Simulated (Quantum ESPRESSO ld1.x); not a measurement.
Task: These are the eigenvalues of the occupied orbitals of an atom or ion with whole-number occupations (eV). Calculated with ld1.x of Quantum ESPRESSO 7.5: scalar-relativistic Kohn-Sham, revPBE, spin-unpolarised, spherical densities, point nucleus.

1s: -148159
2s: -37001.8
2p: -32120.2

Which element is it, and in what charge state? The configuration may be excited.

Result: Z = 98, californium, charge +92: Cf92+ in [He] 2s2 2p2. The list shows which subshells hold electrons but not how many an open one holds; the 1s level, -5444.8 hartree, gives Z - s = 104.4 by -(Z - s)^2/2, which with screening and relativity narrows Z to a few neighbours, and the depths of the outer levels then fix element, charge and occupations together.

Time and hardware: the run behind this took 0.64 s (wall time) on one thread of Intel Xeon at 2.6 GHz. The host was shared with other jobs, which can slow a run.
